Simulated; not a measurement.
Species: PH (charge 0, triplet). SMILES: [PH]
Geometry: optimised at B3LYP-D3(BJ)/def2-TZVP.

Quantity: vertical singlet-triplet gap (E(singlet) - E(triplet); the singlet is one closed-shell determinant, which may describe it poorly; each state is the SCF solution reached for its spin; for the singlet the Hartree-Fock reference is unstable and T1 is 0.013), in kcal/mol. Frozen core in correlated methods unless marked; unrestricted references for open shells; no spin-orbit coupling. Non-relativistic. CBS(X,Y): correlation extrapolated as X^-3; Hartree-Fock from the larger set. The bracket is a focal-point correction in the basis named.

```csv
level,program,vertical singlet-triplet gap (kcal/mol),minus last row
B2PLYP/def2-TZVPD,unnamed code,32.6,6.1
MP2/aug-cc-pV(D+d)Z,unnamed code,37.3,10.8
CCSD/def2-TZVPPD,unnamed code,30.1,3.6
CCSD/aug-cc-pV(Q+d)Z,unnamed code,29.0,2.5
CCSD/def2-QZVPPD,unnamed code,29.2,2.7
"CCSD/CBS(def2-TZVPPD,def2-QZVPPD)",unnamed code,28.7,2.2
CCSD(T)/aug-cc-pV(D+d)Z,unnamed code,30.0,3.5
CCSD(T)/def2-TZVPPD,unnamed code,28.0,1.5
"RI-MP2/CBS(aug-cc-pV(T+d)Z,aug-cc-pV(Q+d)Z)+[CCSD(T)-MP2]/aug-cc-pV(D+d)Z",unnamed code,25.5,-1.0
"CCSD(T)/CBS(aug-cc-pV(T+d)Z,aug-cc-pV(Q+d)Z)",unnamed code,26.5,0.0
```
